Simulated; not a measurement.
Mulliken charges of C2H5GeN (`[GeH3][CH]1C=N1`) from ωB97M-V/def2-TZVPP (PBE0-D4/def2-TZVP geometry).

```json
{"atom": "Ge1", "x (Å)": "-0.731", "y (Å)": "1.079", "z (Å)": "-0.136", "charge (e)": "0.099"}
{"atom": "C2", "x (Å)": "0.652", "y (Å)": "-0.289", "z (Å)": "-0.293", "charge (e)": "-0.208"}
{"atom": "C3", "x (Å)": "0.710", "y (Å)": "-1.464", "z (Å)": "0.552", "charge (e)": "-0.017"}
{"atom": "N4", "x (Å)": "0.221", "y (Å)": "-1.755", "z (Å)": "-0.553", "charge (e)": "-0.177"}
{"atom": "H5", "x (Å)": "-1.258", "y (Å)": "1.469", "z (Å)": "-1.526", "charge (e)": "0.012"}
{"atom": "H6", "x (Å)": "-1.881", "y (Å)": "0.519", "z (Å)": "0.717", "charge (e)": "0.011"}
{"atom": "H7", "x (Å)": "-0.150", "y (Å)": "2.334", "z (Å)": "0.542", "charge (e)": "0.004"}
{"atom": "H8", "x (Å)": "1.565", "y (Å)": "0.004", "z (Å)": "-0.810", "charge (e)": "0.111"}
{"atom": "H9", "x (Å)": "0.960", "y (Å)": "-1.943", "z (Å)": "1.490", "charge (e)": "0.165"}
```

By hand: the dipole of these point charges (1 e Å = 4.8032 D).

Σ q r = (0.037, 0.215, 0.284) e Å, of length 0.358 e Å = 1.72 D.

How does the dipole of the full density compare? (An estimate is asked.)

The calculation gave: (0.242, 0.101, 0.354) e Å, 2.12 D; the point charges give 0.81 times that, at 34° from its direction.

Point charges leave out the atoms' own dipoles, such as those of lone pairs, and Mulliken's split depends on the basis, so the two needn't agree.

Wall-clock times of runs on this molecule (9 atoms): PBE0-D4/def2-TZVPP single point, 3.9 s; B97M-V/def2-TZVPP single point, 14 s; wB97M-V/def2-TZVPP single point, 17 s; PBE0-D4/def2-TZVP relaxation, 54 s; PBE0-D4/def2-TZVP vibrational analysis, 3 min. They ran on 2 threads of Arm Neoverse V1. The hosts were shared with other jobs. The program was a development build.
